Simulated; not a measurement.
Reactions of CH5FSiTe, SMILES `F[SiH2]C[TeH]`.

Program: an electronic-structure code. Geometries: PBE0-D4/def2-TZVP. ΔE: electronic, gas phase. CCSD(T)/CBS adds triple-zeta CCSD(T) − MP2 to the extrapolated MP2 energy (def2 sets, frozen cores). This one scheme is used for every species, atoms too. DFT in def2-TZVPP. No spin–orbit coupling; open shells (•) take unrestricted orbitals. Spin–orbit coupling would lower the free atoms: a little for C, F, Si; strongly for Te. def2 core potentials past Kr. Bonds to Ga, Te are less sure, by a few kJ/mol each and by 10 to 20 or more in all where they break to atoms, as the def2 sets lack core-valence functions. Scalar relativity is left out up to krypton. One conformer a species, not always the lowest.

| reaction | CCSD(T)/CBS(def2) (kcal/mol) |
| --- | --- |
| `F[SiH2]C[TeH]` + SiH₄ → `[SiH3][SiH2]C[TeH]` + H–F | 31.2 |
| `F[SiH2]C[TeH]` + `C[BH][GaH2]` → `C[B]([GaH2])[TeH]` + `C[SiH2]F` | -29.3 |
| `F[SiH2]C[TeH]` → `FC([SiH3])[TeH]` | 60.5 |
| `F[SiH2]C[TeH]` + `[SiH3][SiH2][SiH3]` → `[SiH3][SiH2]C[TeH]` + `F[SiH2][SiH3]` | 5.2 |
| `F[SiH2]C[TeH]` + `B1CS1` → `[TeH]B1CS1` + `C[SiH2]F` | ? |
| `F[SiH2]C[TeH]` + `CC(O)(F)CO` → `O[SiH2]C[TeH]` + `CC(O)(F)CF` | ? |
| `F[SiH2]C[TeH]` + `O[SiH2]N[SiH3]` → `F[SiH2]N[SiH3]` + `O[SiH2]C[TeH]` | -2.3 |
| `F[SiH2]C[TeH]` + H₂O → `O[SiH2]C[TeH]` + H–F | ? |
| `F[SiH2]C[TeH]` → C• + F• + 5 H• + Si• + Te• | 714.1 |
| `F[SiH2]C[TeH]` + `NC#C[SiH3]` → `NC#C[TeH]` + `F[SiH2]C[SiH3]` | 6.6 |

Question: Fill in the missing values. (An estimate is asked.)

Answer: The calculation gave: `F[SiH2]C[TeH]` + `B1CS1` → `[TeH]B1CS1` + `C[SiH2]F`: -22.8 kcal/mol; `F[SiH2]C[TeH]` + `CC(O)(F)CO` → `O[SiH2]C[TeH]` + `CC(O)(F)CF`: +9.9 kcal/mol; `F[SiH2]C[TeH]` + H₂O → `O[SiH2]C[TeH]` + H–F: +9.0 kcal/mol.

Largest T1 diagnostic: 0.016, for `B1CS1`.

Wall-clock times of runs on species here (2 to 13 atoms): PBE0-D4/def2-TZVPP single point (21 runs), 0.15 to 4.2 s each on 2 to 4 threads, plus one NVIDIA H100 GPU for one of the runs; CCSD(T)/def2-TZVPP single point (21 runs), 0.25 s to 6.1 min each on 2 to 4 threads, plus one NVIDIA H100 GPU for 4 of the runs. They ran on various AMD EPYC, Arm Neoverse and Intel Xeon processors (where recorded). Some hosts and some GPUs were shared with other jobs. The program was a development build.
